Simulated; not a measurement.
Reactions of C4H7N, SMILES `C#CCCN`.

Computed with an electronic-structure code on PBE0-D4/def2-TZVP structures; ΔE is electronic, products minus reactants. CCSD(T)/CBS is the MP2 limit (def2-TZVPP, def2-QZVPP) plus CCSD(T) − MP2 in def2-TZVPP, frozen cores. This one scheme is used for every species. Functionals use def2-TZVPP. Elements past krypton have def2 core potentials. For Te outer-core shells are correlated without core-valence functions, which leaves a few kJ/mol of doubt a bond. One conformer a species, not always the lowest.

```tsv
reaction	MP2/CBS(def2) (eV)	B2PLYP (eV)	CCSD(T)/CBS(def2) (eV)
`C#CCCN` + `C=C=N` → `C#CN=C=C` + `CCN`	0.49	0.39	0.51
`C#CCCN` + H₂ → `C#C` + `CCN`	-0.32	-0.42	-0.39
`C#CCCN` → `CC(C)C#N`	-1.77	-1.80	-1.75
`C#CCCN` + H₂Te → `C#CC[TeH]` + CH₃NH₂	-0.02	0.05	0.05
`C#CCCN` → `CC#CNC`	0.23	0.11	0.24
`C#CCCN` + HCl → `C#CCCCl` + NH₃	-0.20	-0.16	-0.16
`C#CCCN` + CH₃NH₂ → `CNCN` + `C#CC`	0.11	0.05	0.09
`C#CCCN` + CH₃OH → `COCN` + `C#CC`	0.13	0.01	0.09
`C#CCCN` + NH₃ → `NCCN` + `C#C`	0.65	0.60	0.59
`C#CCCN` + H₂S → `NCCS` + `C#C`	0.27	0.32	0.27
```

Largest T1 diagnostic: 0.015, for `C#CN=C=C`.

Wall-clock times of runs on species here (2 to 12 atoms): PBE0-D4/def2-TZVPP single point (21 runs), 0.05 to 3.8 s each; PBE0-D4/def2-TZVP vibrational analysis (17 runs), 0.15 s to 2.9 min each. They ran on 2 to 4 threads of various AMD EPYC, Arm Neoverse and Intel Xeon processors (where recorded). Some hosts were shared with other jobs. The program was a development build.
